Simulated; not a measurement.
Results of a calculation; reference values are marked as such.
At XLIII, 43 electrons, occupied as [Kr] 4d7. Level of theory: scalar-relativistic Kohn-Sham, PBE, spin-polarised, spherical densities, finite nucleus; open shells are filled with parallel spins first (spin-orbit coupling, left out, can overturn this in heavy ions); Fermi nuclear charge, rms radius 5.5391 fm (a radial shooting solver on a logarithmic mesh with Libxc functionals).

Normalised radial functions P(r) = r R(r), r in bohr:

```
   r/bohr * 4p down (the largest magnitude, 1.9, reaches the edge; | marks zero)
 0.001217                             *
 0.001547                             *
 0.001967                             *
 0.002501                             |*
 0.003179                             |*
 0.004042                             |*
 0.005138                             | *
 0.006531                             | *
 0.008303                             |  *
  0.01056                             |    *
  0.01342                             |      *
  0.01706                             |        *
  0.02169                             |          *
  0.02757                             |           *
  0.03505                             |           *
  0.04455                             |         *
  0.05664                             |    *
    0.072                          *  |
  0.09153                 *           |
   0.1164            *                |
   0.1479              *              |
    0.188                          *  |
    0.239                             |             *
   0.3039                             |                          *
   0.3863                             |                          *
   0.4911                             |                 *
   0.6243                             |      *
   0.7936                             | *
    1.009                             *
```

4p down: eigenvalue -2399.3 eV, 2 radial nodes at r = 0.0667, 0.196 bohr, <r> = 0.352 bohr, 90 % of the charge inside 0.503 bohr.

Time and hardware: the run behind this needed 0.24 s of wall time on one thread (processor not recorded).
